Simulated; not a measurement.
The numbers below are computed, except where a source is named.
Correlation energies from several functionals, in hartree. Species: Si4+ [Ne]; Cu+ [Ar] 3d10; Ac+ [Rn] 7s2; Tc [Kr] 4d5 5s2. Code: a radial shooting solver on a logarithmic mesh with Libxc functionals. Model: non-relativistic Kohn-Sham, PBE, spin-polarised, spherical densities, point nucleus. Every spin shell is full or empty, so the densities are truly spherical. Functionals are evaluated on that one density, not self-consistently.

[
 {"functional": "PW92", "Si4+": "-0.87683", "Cu+": "-2.5138", "Ac+": "-9.2524", "Tc": "-3.9374"},
 {"functional": "PZ", "Si4+": "-0.87417", "Cu+": "-2.5092", "Ac+": "-9.2640", "Tc": "-3.9298"},
 {"functional": "PBEsol", "Si4+": "-0.45982", "Cu+": "-1.5187", "Ac+": "-6.1120", "Tc": "-2.4443"},
 {"functional": "LYP", "Si4+": "-0.42900", "Cu+": "-1.3502", "Ac+": "-4.7853", "Tc": "-2.0792"},
 {"functional": "P86", "Si4+": "-0.44425", "Cu+": "-1.5020", "Ac+": "-6.1499", "Tc": "-2.4447"},
 {"functional": "AM05", "Si4+": "-0.79173", "Cu+": "-2.3143", "Ac+": "-8.7299", "Tc": "-3.6544"},
 {"functional": "SCAN", "Si4+": "-0.37849", "Cu+": "-1.3407", "Ac+": "-5.5102", "Tc": "-2.1605"},
 {"functional": "r2SCAN", "Si4+": "-0.38205", "Cu+": "-1.3474", "Ac+": "-5.5308", "Tc": "-2.1775"},
 {"functional": "B95", "Si4+": "-0.46968", "Cu+": "-1.5851", "Ac+": "-6.8207", "Tc": "-2.5959"},
 {"functional": "Tao-Mo", "Si4+": "-0.35367", "Cu+": "-1.2637", "Ac+": "-5.3459", "Tc": "-2.0637"}
]

Time and hardware: 4 timed runs behind this took 0.11 to 0.35 s of wall time each, on one thread (processor not recorded).
